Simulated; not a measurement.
`CCOB(C)F` + `C=N` → `C=NB(C)F` + ethanol  (ligand exchange at a B–O bond)

Computed with an electronic-structure code on PBE0-D4/def2-TZVP structures; ΔE is electronic, products minus reactants. CCSD(T)/CBS adds triple-zeta CCSD(T) − MP2 to the extrapolated MP2 energy (def2 sets, frozen cores). This one scheme is used for every species. DFT in def2-TZVPP. B3LYP here is the variant with VWN-RPA as its local correlation; programs differ in this. Each species was taken in one conformer, which may not be the lowest.

CCSD(T)/CBS gives +72.9 kJ/mol.

Problem. Another level gave +62.1 kJ/mol. Which?
A. HF/def2-TZVPP
B. B2PLYP/def2-TZVPP
C. PBE/def2-TZVPP
D. B3LYP/def2-TZVPP

Solution. D. B3LYP 62.1, B2PLYP 68.0, HF/def2-TZVPP 78.3, PBE 55.2 kJ/mol.

Largest T1 diagnostic among the species: 0.013.

From PBE to PBE0 (25 % exact exchange), in def2-TZVPP and without D4, ΔE moves by +5.2 kJ/mol.

CCSD(T)/CBS has its own doubt, a few kJ/mol and more with outer-core shells, so smaller differences from it don't rank the levels.

Wall-clock times of runs on species here: PBE0-D4/def2-TZVP vibrational analysis (3 runs), 11 s to 2.3 min each. They ran on 2 threads of AMD EPYC 7B13 (where recorded). Some shared hosts; development build.
